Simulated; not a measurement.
```yaml
crystal:
  periodic: [false, false, false]
  atoms:
    - {symbol: B, position_ang: [0.180635, 1.597090, 0.169199]}
    - {symbol: C, position_ang: [-0.371412, 0.144484, -0.377315]}
    - {symbol: F, position_ang: [-1.492340, 0.220558, -1.305916]}
    - {symbol: C, position_ang: [-0.367214, -1.031256, 0.691238]}
    - {symbol: C, position_ang: [0.652165, -0.735965, -0.499247]}
    - {symbol: H, position_ang: [0.757026, 1.664237, 1.098548]}
    - {symbol: H, position_ang: [-0.476060, 2.732451, -0.242590]}
    - {symbol: H, position_ang: [-1.159413, -1.632072, 0.364304]}
    - {symbol: H, position_ang: [-0.066721, -0.906715, 1.700245]}
    - {symbol: H, position_ang: [1.696304, -0.605904, -0.287533]}
    - {symbol: H, position_ang: [0.516070, -1.233655, -1.471782]}
basis:
  gaussian: {orbitals: def2-TZVP}
magnetization: {spin_polarized: true, initial_magnetization: 2}
hamiltonian: {xc: {name: HF}}
correlation: {method: mp2, frozen_orbitals: {B: 9}}
```

```sh
$ dft run in.yaml --threads 4 --pin off --events-out ev --progress --plain --max-ram 10444MiB
```

It prints (some lines left out):

```
Functional definition: HF
Error: "frozen_orbitals" has no count for C
```

In this input frozen orbitals are typed for one element alone, and the program wants a count for each. The program refused the input.
